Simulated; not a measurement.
Reaction (substitution at a C–B bond): `CB(N)O` + `[Na][SH]` → `C[S][Na]` + `NBO`

Computed with an electronic-structure code on PBE0-D4/def2-TZVP structures; ΔE is electronic, products minus reactants. CCSD(T)/CBS is the MP2 limit (def2-TZVPP, def2-QZVPP) plus CCSD(T) − MP2 in def2-TZVPP, frozen cores. This one scheme is used for every species. DFT in def2-TZVPP. For Na outer-core shells are correlated without core-valence functions, which leaves a few kJ/mol of doubt a bond. Each species was taken in one conformer, which may not be the lowest.

| level | ΔE (kJ/mol) |
| --- | --- |
| r2SCAN-D4 | 86.2 |
| r2SCANh-D4 | 86.8 |
| r2SCAN0-D4 | 87.6 |
| BHLYP-D4 | 83.1 |
| revPBE | 74.9 |
| r2SCANh | 86.6 |
| CCSD(T)/def2-TZVPP | 84.5 |
| HF/def2-QZVPP | 83.0 |

Task: What does CCSD(T)/CBS give? (An estimate is asked.)

Result: the program gave: +83.5 kJ/mol. The listed levels differ from it by 2.7, 3.3, 4.1, -0.4, -8.6, 3.1, 1.0, -0.5 kJ/mol.

Largest T1 diagnostic among the species: 0.012.

From BLYP to BHLYP (50 % exact exchange), in def2-TZVPP and without D4, ΔE moves by +9.1 kJ/mol. Leaving LDA and LC-ωPBE aside and taking each functional with its dispersion term where it has one, the values, not all of them listed here, spread over 15.0 kJ/mol, from BLYP-D4 to B97M-V. LDA lies +9.4 kJ/mol from PBE without D4.

CCSD(T)/CBS has its own doubt, a few kJ/mol and more with outer-core shells, so smaller differences from it don't rank the levels.

Wall times of runs on species here (3 to 10 atoms): BLYP-D4/def2-TZVPP single point (4 runs), 0.6 to 1.8 s each; PBE0-D4/def2-TZVP vibrational analysis (4 runs), 5.5 s to 2.7 min each. They ran on 2 threads (processor not recorded). The program was a development build.
